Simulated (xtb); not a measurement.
C6H13BO2, triplet, at the geometry of the source list (a higher spin typed on purpose: for a closed-shell molecule this is an excited state); GFN2-xTB (xtb).

This input is right and runs as meant.

Here is a job for xtb.
```
$ xtb mol.xyz --gfn 2 --chrg 0 --uhf 2 --json

# file mol.xyz
22

C     -1.74100000     0.14790000     0.87670000
C     -0.73420000     0.17360000    -0.27980000
C     -1.11520000    -0.90550000    -1.29170000
O     -0.84600000     1.45790000    -0.89890000
B      0.23980000     2.19760000    -0.57270000
O      1.16880000     1.50510000     0.12750000
C      0.76720000     0.13510000     0.20020000
C      0.97620000    -0.37300000     1.62570000
C      1.68520000    -0.64730000    -0.74660000
H     -2.73590000     0.31720000     0.47170000
H     -1.52780000     0.94630000     1.58300000
H     -1.72560000    -0.80950000     1.38870000
H     -2.16030000    -0.77830000    -1.56210000
H     -0.52370000    -0.82320000    -2.19740000
H     -0.98180000    -1.89250000    -0.85870000
H      0.36130000     3.31530000    -0.86530000
H      0.45630000     0.24960000     2.34620000
H      2.03870000    -0.33580000     1.85710000
H      0.63340000    -1.40100000     1.71430000
H      1.60370000    -0.25880000    -1.75880000
H      2.71370000    -0.51380000    -0.41920000
H      1.44740000    -1.70690000    -0.74000000
```

It converges to -28.66772 Eh.

Edit:
```diff
-C      1.68520000    -0.64730000    -0.74660000
+Cc     1.68520000   -0.64730000   -0.74660000
```

### Question
Predict the outcome of the edited job.

### Answer
The element symbol of atom 9 was typed as Cc. The program stops before any SCF cycle: `-1- Error: Cannot map symbol to atomic number`.

Edit:
```diff
 # file mol.xyz
-22
+23
+C     1.68520000   -0.64730000   -0.74660000
```

### Question
Predict the outcome of the edited job.

### Answer
The line of atom 9 was pasted twice. The program stops before any SCF cycle: `-1- Found *very* short distance of  0.000E+00 for C9-C10`.

Edit:
```diff
-$ xtb mol.xyz --gfn 2 --chrg 0 --uhf 2 --json
+$ xtb mol.xyz --gfn 2 --chrg 0 --uhf 3 --json
```

### Question
Predict the outcome of the edited job.

### Answer
--uhf was given the multiplicity, not the number of unpaired electrons. The program accepts it and gives the same energy as the correct input, -28.66772 Eh, so here the slip does no harm.

Edit:
```diff
-$ xtb mol.xyz --gfn 2 --chrg 0 --uhf 2 --json
+$ xtb mol.xyz --gfn 2 --chrg 0 --uhf 2 --optimise --json
```

### Question
What happens when this is run?

### Answer
An option is misspelt. The program ignores the option; the run is otherwise unchanged.
